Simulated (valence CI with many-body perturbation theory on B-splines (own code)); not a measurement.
Bk48+: what each term of the Hamiltonian does

Computed by valence CI with perturbative core correlation (CI+MBPT): three valence electrons over a frozen Dirac-Fock core [Kr] 4d10, a basis of 8 s, 8 p, 9 d, 9 f, 6 g, 3 h, 2 i functions for each j, with the one-electron correlation potential Σ1, the two-electron term Σ2, the three-electron term Σ3, Breit, model QED; selected CI, second order for the rest, scaled by the run's own slope (own B-spline code, finite nucleus).

The last digits are not significant, and no measured levels were compared; by estimate large intervals hold to a few tenths of a per cent, small ones and those within an open d or f shell to about a per cent. Core correlation moves these levels by up to 7200 cm⁻¹, and in measured spectra 5 to 20 % of such shifts remained as error; rates that hang on mixing are uncertain with them. Only levels of the ground parity were solved; by the run's estimate the other parity begins above the list, which can be wrong where configurations are misplaced.

Each rung adds one term. CI alone is the Dirac-Coulomb CI over the frozen core; QED comes last and gives the full result, which names the levels. Energies are above (4f5/2^3) J=9/2 on the same rung, in eV.

Levels are named by their leading jj configuration (3d3/2^4 stands for four electrons in 3d with j = 3/2), which in mixed levels can hold well under half, so a name can repeat and another be missing. Letters in brackets count levels of one name in rising energy.

```tsv
Level	CI alone	Σ1	Σ2	Σ3	Breit	QED	Full
(4f5/2^3) J=3/2	7.998	+0.0119	-0.5733	+0.0770	+0.3359	+0.0010	7.850
(4f5/2^3) J=5/2	13.079	+0.0238	-0.6290	+0.0356	+0.3450	+0.0041	12.859
(4f5/2^2 4f7/2) J=11/2 [a]	18.114	+0.1560	+0.2362	+0.0168	-0.6805	+0.0712	17.914
(4f5/2^2 4f7/2) J=9/2 [a]	22.404	+0.1586	+0.0607	-0.0271	-0.5745	+0.0698	22.092
(4f5/2^2 4f7/2) J=13/2	25.381	+0.1750	+0.0676	+0.0186	-1.0248	+0.0763	24.693
(4f5/2^2 4f7/2) J=5/2 [a]	25.310	+0.1657	-0.2470	+0.0237	-0.3145	+0.0716	25.009
(4f5/2^2 4f7/2) J=3/2 [a]	25.409	+0.1663	-0.2439	+0.1414	-0.2519	+0.0718	25.292
(4f5/2^2 4f7/2) J=7/2 [a]	25.817	+0.1667	-0.1005	-0.0315	-0.4932	+0.0717	25.430
(4f5/2^2 4f7/2) J=15/2	29.570	+0.1795	-0.1493	+0.0214	-1.2384	+0.0759	28.459
(4f5/2^2 4f7/2) J=7/2 [b]	29.333	+0.1766	-0.3969	+0.0281	-0.3157	+0.0746	28.900
(4f5/2^2 4f7/2) J=1/2	31.865	+0.1758	-0.6249	+0.1462	-0.2740	+0.0721	31.360
(4f5/2^2 4f7/2) J=5/2 [b]	31.945	+0.1719	-0.6550	+0.0878	-0.1808	+0.0703	31.439
(4f5/2^2 4f7/2) J=3/2 [b]	32.045	+0.1741	-0.6526	+0.1083	-0.2421	+0.0716	31.504
(4f5/2^2 4f7/2) J=11/2 [b]	32.612	+0.1794	-0.4910	+0.1095	-0.7892	+0.0739	31.695
(4f5/2^2 4f7/2) J=9/2 [b]	35.173	+0.1981	-0.6092	+0.0313	-0.6787	+0.0813	34.196
(4f5/2 4f7/2^2) J=13/2 [a]	39.879	+0.3082	+0.3309	+0.0155	-1.3580	+0.1383	39.314
(4f5/2 4f7/2^2) J=9/2 [a]	43.824	+0.3188	+0.1343	-0.0312	-1.1357	+0.1413	43.252
(4f5/2 4f7/2^2) J=7/2 [a]	44.555	+0.3070	-0.1233	+0.0188	-0.8517	+0.1318	44.038
(4f5/2 4f7/2^2) J=15/2	45.243	+0.3266	+0.1294	+0.0343	-1.6967	+0.1444	44.181
```

The middle columns are the shifts that each term adds.

(1) How does the ionisation energy move along the ladder, and which term matters most?

Results:

(1) CI alone 2514.2, + Σ1 2518.2, + Σ2 2525.7, + Σ3 2525.7, + Breit 2524.8, + QED 2525.0 eV. The largest step is Σ2, 7.5 eV. NIST lists 2490 ± 120 eV (theoretical).

The calculation behind this took 89 s on one thread of Intel Xeon at 2.3 GHz. The host was shared, so the time is rough.
